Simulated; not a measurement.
The numbers below are computed, except where a source is named.
Problem. The bohrium ion Bh8+ is in [Hg] 5f14 6p(1/2: 2, 3/2: 3). Code: a radial shooting solver on a logarithmic mesh with Libxc functionals. Model: Dirac Kohn-Sham, relativistic LDA (MacDonald-Vosko exchange, VWN5 correlation), spin-unpolarised, spherical densities, finite nucleus; Fermi nuclear charge, rms radius of each element as measured or else 0.836 A^(1/3) + 0.57 fm. Sub-shells are occupied by j as written (lower j first in brackets). One electron is removed from 5f7/2, 5f5/2, 6p1/2, 6p3/2 in turn, with full relaxation. Which removal costs least, and what does each cost?

Solution. 6p3/2 145.89 eV; 5f7/2 150.78 eV; 5f5/2 155.16 eV; 6p1/2 177.74 eV. The 6p3/2 electron leaves first.

Run times: 5 timed runs behind this took 0.2 to 0.21 s of wall time each (median 0.21 s), on one thread (processor not recorded).
